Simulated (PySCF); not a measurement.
A PySCF script (with the pyscf-properties extension) for the NMR shieldings of SMILES [SiH2](SCC)[SiH]([SiH3])[SiH3], C₂H₁₄SSi₄, on a GFN2-xTB geometry:

```python
import basis_set_exchange as bse
import numpy as np
from pyscf import gto, dft
from pyscf.prop import nmr

atoms = """
C    -3.731696   -0.169820    0.187347
C    -2.785141    0.946884    0.578281
S    -1.121111    0.339992    1.012347
Si   -0.314532   -0.221043   -0.908816
Si    1.983295   -0.254813   -0.592320
Si    2.703280   -2.135760    0.585623
Si    2.786292    1.782776    0.213354
H    -3.793472   -0.907519    0.984747
H    -4.726328    0.234868    0.006470
H    -3.386788   -0.665048   -0.718235
H    -3.136572    1.459153    1.473662
H    -2.671188    1.674376   -0.225696
H    -0.971688   -1.478268   -1.285179
H    -0.888432    0.775230   -1.820256
H     2.472805   -0.403579   -1.985724
H     3.461076   -1.768007    1.784381
H     1.591633   -2.983840    1.020723
H     3.586210   -2.987726   -0.215363
H     2.206740    2.933048   -0.485316
H     2.486957    1.947027    1.635375
H     4.239737    1.899012    0.063528
"""
names = dict.fromkeys(["C", "S", "Si", "H"], "pcSseg-1")
basis = {el: gto.basis.parse(bse.get_basis(n, elements=[el], fmt="nwchem")) for el, n in names.items()}
mol = gto.M(atom=atoms, basis=basis, charge=0, verbose=0)
mf = dft.RKS(mol, xc="PBE0")
mf.grids.level = 2
mf.grids.alignment = dft.numint.BLKSIZE   # the property module wants whole blocks of grid points
mf.conv_tol = 1e-9
mf.kernel()

calc = nmr.RKS(mf)   # GIAO
C = mf.mo_coeff
Co = C[:, mf.mo_occ > 0]
resp = mf.gen_response(singlet=True, hermi=2)
def vind(x):   # induced exchange potential for any number of trial vectors
    d = np.einsum("pi,xij,qj->xpq", C, 2 * x.reshape(-1, C.shape[1], Co.shape[1]), Co, optimize=True)
    return np.einsum("xpq,pi,qj->xij", resp(d - d.transpose(0, 2, 1)), C, Co, optimize=True).ravel()
mo1, _ = nmr.rhf.solve_mo1(calc, with_cphf=vind)
sigma = calc.kernel(mo1)
for i, s in enumerate(sigma):   # ppm
    print("%2d %-2s %9.2f" % (i, mol.atom_pure_symbol(i), np.trace(s) / 3))
```

Question: What does it print?

Answer: 
```
 0 C     167.82
 1 C     152.30
 2 S     662.16
 3 Si    389.82
 4 Si    499.81
 5 Si    461.76
 6 Si    458.08
 7 H      30.50
 8 H      30.37
 9 H      30.23
10 H      28.97
11 H      29.28
12 H      26.57
13 H      27.03
14 H      28.40
15 H      28.19
16 H      28.11
17 H      28.03
18 H      28.07
19 H      28.08
20 H      28.10
```

These numbers come from an equivalent density-fitted implementation of the same equations, which agrees with the script to about 0.01 ppm for H and up to a few tenths of a ppm for heavy atoms, so last digits may differ.

Question: Turn these shieldings into chemical shifts. References, each an isolated molecule treated in the same way: 13C (σ = 186.93 ppm), 29Si (σ = 349.16 ppm), 1H (σ = 31.72 ppm) against TMS; 33S (σ = 503.73 ppm) against CS2.

Answer: Averaging equivalent atoms: C 1: 34.6; C 0: 19.1; S 2: -158; Si 3: -40.7; Si 5/6: -110.8; Si 4: -150.7; H 12/13: 4.92; H 15/16/17/18/19/20: 3.62; H 14: 3.31; H 10/11: 2.59; H 7/8/9: 1.35 ppm. 

Size and cost of the density-fitted run: 224 basis functions, 56 s wall time on 1 thread of an Arm Neoverse V2, shared host; peak memory 1 GiB.
